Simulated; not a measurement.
Born–Oppenheimer molecular dynamics of AlClHSe (4 atoms, charge 0, multiplicity 2). It starts at the highest image of a converged band, a first-order saddle point between two minima.

Level of theory: UHF/def2-SVP.

- ensemble: NVE (velocity Verlet)
- time step: 0.5 fs
- steps asked: 200
- starting velocities drawn for: 100 K
- seed: 12521

Frames 1 fs apart, positions in Å, forces in eV/Å.

Velocities at 70.0 fs (Å/ps):

```
Cl 9.83 -0.56 0.36
Al -4.18 -4.85 -2.03
Se -4.60 1.89 0.37
H 126.57 1.64 12.62
```

```xyz
4
Properties=species:S:1:pos:R:3:forces:R:3 time_fs=70.0 energy_less_start_eV=-1.167 T=4597
Cl -2.377 -0.024 -0.152 0.49 0.33 0.14
Al -0.370 0.666 0.207 0.41 -1.74 -0.59
Se 1.442 -1.119 -0.311 -1.36 1.59 0.49
H 2.304 -0.061 0.194 0.46 -0.18 -0.03
4
Properties=species:S:1:pos:R:3:forces:R:3 time_fs=71.0 energy_less_start_eV=-1.159 T=4572
Cl -2.367 -0.025 -0.151 0.30 0.23 0.09
Al -0.374 0.660 0.205 0.70 -1.57 -0.51
Se 1.437 -1.117 -0.310 -0.19 2.61 1.01
H 2.431 -0.061 0.205 -0.80 -1.26 -0.59
4
Properties=species:S:1:pos:R:3:forces:R:3 time_fs=72.0 energy_less_start_eV=-1.035 T=4098
Cl -2.357 -0.025 -0.151 0.10 0.13 0.04
Al -0.378 0.655 0.203 0.98 -1.39 -0.42
Se 1.432 -1.115 -0.310 0.65 3.04 1.26
H 2.551 -0.074 0.212 -1.73 -1.78 -0.88
4
Properties=species:S:1:pos:R:3:forces:R:3 time_fs=73.0 energy_less_start_eV=-0.890 T=3544
Cl -2.347 -0.025 -0.150 -0.11 0.03 -0.01
Al -0.382 0.649 0.201 1.25 -1.21 -0.34
Se 1.428 -1.112 -0.309 1.19 3.10 1.34
H 2.654 -0.103 0.210 -2.34 -1.92 -1.00
4
Properties=species:S:1:pos:R:3:forces:R:3 time_fs=74.0 energy_less_start_eV=-0.793 T=3168
Cl -2.337 -0.026 -0.150 -0.33 -0.08 -0.05
Al -0.385 0.642 0.198 1.52 -1.02 -0.25
Se 1.423 -1.109 -0.308 1.52 2.95 1.32
H 2.735 -0.151 0.198 -2.72 -1.85 -1.01
4
Properties=species:S:1:pos:R:3:forces:R:3 time_fs=75.0 energy_less_start_eV=-0.775 T=3098
Cl -2.327 -0.026 -0.150 -0.56 -0.18 -0.10
Al -0.387 0.635 0.195 1.79 -0.84 -0.17
Se 1.419 -1.105 -0.307 1.68 2.66 1.22
H 2.791 -0.216 0.177 -2.92 -1.65 -0.95
4
Properties=species:S:1:pos:R:3:forces:R:3 time_fs=76.0 energy_less_start_eV=-0.842 T=3357
Cl -2.317 -0.027 -0.149 -0.79 -0.28 -0.15
Al -0.389 0.628 0.193 2.05 -0.65 -0.08
Se 1.415 -1.102 -0.306 1.67 2.27 1.06
H 2.818 -0.297 0.146 -2.93 -1.34 -0.82
4
Properties=species:S:1:pos:R:3:forces:R:3 time_fs=77.0 energy_less_start_eV=-0.973 T=3862
Cl -2.308 -0.027 -0.149 -1.01 -0.38 -0.20
Al -0.390 0.620 0.190 2.30 -0.46 0.00
Se 1.411 -1.098 -0.305 1.39 1.75 0.83
H 2.817 -0.391 0.108 -2.67 -0.91 -0.63
4
Properties=species:S:1:pos:R:3:forces:R:3 time_fs=78.0 energy_less_start_eV=-1.112 T=4393
Cl -2.299 -0.028 -0.149 -1.23 -0.48 -0.25
Al -0.391 0.612 0.187 2.54 -0.27 0.08
Se 1.407 -1.093 -0.304 0.65 1.06 0.49
H 2.792 -0.493 0.064 -1.96 -0.31 -0.32
4
Properties=species:S:1:pos:R:3:forces:R:3 time_fs=79.0 energy_less_start_eV=-1.162 T=4579
Cl -2.290 -0.029 -0.148 -1.43 -0.57 -0.29
Al -0.390 0.605 0.184 2.77 -0.09 0.16
Se 1.404 -1.089 -0.302 -0.80 0.20 0.02
H 2.748 -0.598 0.017 -0.54 0.46 0.11
4
Properties=species:S:1:pos:R:3:forces:R:3 time_fs=80.0 energy_less_start_eV=-1.030 T=4070
Cl -2.281 -0.030 -0.148 -1.61 -0.66 -0.33
Al -0.388 0.597 0.182 2.97 0.08 0.23
Se 1.400 -1.085 -0.301 -3.03 -0.70 -0.54
H 2.699 -0.699 -0.029 1.68 1.28 0.64
4
Properties=species:S:1:pos:R:3:forces:R:3 time_fs=81.0 energy_less_start_eV=-0.774 T=3098
Cl -2.273 -0.031 -0.148 -1.76 -0.73 -0.37
Al -0.386 0.589 0.179 3.13 0.24 0.30
Se 1.396 -1.080 -0.299 -5.26 -1.30 -0.97
H 2.666 -0.787 -0.068 3.90 1.79 1.04
```

Of the whole run (100 fs, mean temperature of the second half 2938 K): The conserved energy stayed within 1.2 meV per atom of its start (net change 0.005 meV per atom), so the integration is sound. The system heated up, since it started high on the potential surface and ran downhill. A run of 0.1 ps of so small a system gives no equilibrium averages.

The run took 5.7 min on 1 thread of AMD EPYC 7R43 64-Core Processor (Zen 3) (shared host), peak memory 0.23 GiB.
